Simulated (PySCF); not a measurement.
Start geometry of MoCp(NO)2I, `[O+]#[N]->[Mo-]1234([I])(<-[N]#[O+])<-[cH]5[cH]->1[cH]->2[cH-]->3[cH]->45` from GFN2-xTB (Å):
```
atom  x, y, z in Å
Mo1    0.044   -0.145   -0.884
C2    -1.304   -0.069    1.075
C3    -0.457    1.038    1.075
C4     1.028    0.546    1.114
C5     0.846   -0.900    1.109
C6    -0.519   -1.221    1.117
H7    -2.332   -0.011    1.234
H8    -0.629    2.100    1.226
H9     1.817    1.141    1.358
H10    1.675   -1.561    1.361
H11   -0.924   -2.248    1.279
N12    1.448    0.051   -1.874
O13    2.342    0.257   -2.512
N14   -0.789    1.164   -1.916
O15   -1.173    2.024   -2.557
I16   -1.107   -2.201   -2.139
```

Question: What comes out of this run: PBE0-D3(BJ)/def2-SVP geometry optimisation, gas phase, def2 core potentials past Kr in PySCF?

Answer: 
```
atom  x, y, z in Å
Mo1   -0.0627   -0.1101   -0.8858
C2    -1.2509   -0.0167    1.1690
C3    -0.3347    1.0733    1.0944
C4     0.9823    0.5415    1.0808
C5     0.8836   -0.8813    1.1552
C6    -0.4914   -1.2154    1.2085
H7    -2.3373    0.0530    1.1945
H8    -0.5989    2.1298    1.0614
H9     1.9054    1.1185    1.0412
H10    1.7148   -1.5849    1.1681
H11   -0.9000   -2.2238    1.2344
N12    1.4447    0.0319   -1.8746
O13    2.4813    0.2035   -2.3611
N14   -0.9066    1.1506   -1.8705
O15   -1.4265    2.0618   -2.3600
I16   -1.1375   -2.3656   -1.9889
```

The energy falls by 31.1 kcal/mol over 13 energy and gradient evaluations, the largest force component goes from 0.1469 to 3.8e-04 Eh/bohr, and the atoms move by 0.155 Å rms after alignment. The bond that changes most is C3–C4 (both ends carbon bonded to 2 C, Mo and H), which shortens by 0.145 Å. Bonds longer at the end by more than 0.005 Å: 11 of 20; shorter: 6. Among the angles that change most is Mo1–C4–H9, from 134.9° to 120.0°. Among the dihedrals that turn most is H9–C4–C5–C6, from 161° to 179°. Rotational constants go from 806.6, 480.4, 412.8 to 790.3, 452.7, 405.3 MHz. The orientation of the end geometry is arbitrary; only internal coordinates are fixed.

The run used 208 basis functions and 122 SCF cycles in all. Time: 9.2 min of wall time; peak memory 1.2 GiB. Hardware: an Arm Neoverse V1 with one thread, shared host with 32 logical CPUs at a one-minute load of 23.

No frequency check.
